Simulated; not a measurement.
Task: Valence configurations of Th I (all share [Rn]). Method: Dirac Kohn-Sham, PBE, spin-unpolarised, spherical densities, finite nucleus; open shells fill j = l - 1/2 first; Fermi nuclear charge, rms radius 5.7848 fm; computed with a radial shooting solver on a logarithmic mesh with Libxc functionals. Order these by energy: 5f1 6d2 7s1; 6d2 7s1 7p1; 6d2.5 7s1.5; 6d2 7s2; 5f0.5 6d2 7s1.5; 6d2 7s0.5 7p1.5; 6d3 7s1; 6d1 7s2 7p1; 6d2 7s1.5 7p0.5.

Result: From the lowest, in eV above it: 6d2 7s2 0.000; 6d2.5 7s1.5 0.561; 5f0.5 6d2 7s1.5 0.637; 6d3 7s1 1.177; 6d2 7s1.5 7p0.5 1.346; 5f1 6d2 7s1 1.945; 6d1 7s2 7p1 1.965; 6d2 7s1 7p1 2.717; 6d2 7s0.5 7p1.5 4.111. NIST lists [Rn] 6d2 7s2 as the ground configuration; this level of theory agrees among the configurations tried. The energies are those of spherical spin-averaged densities, not of single terms. No valid solution was reached for [Rn] 5f2 7s2.

Time and hardware: 10 timed runs behind this (1 unconverged or failed) lasted 0.25 to 2.5 s of wall time each (median 0.27 s), on one thread (processor not recorded).
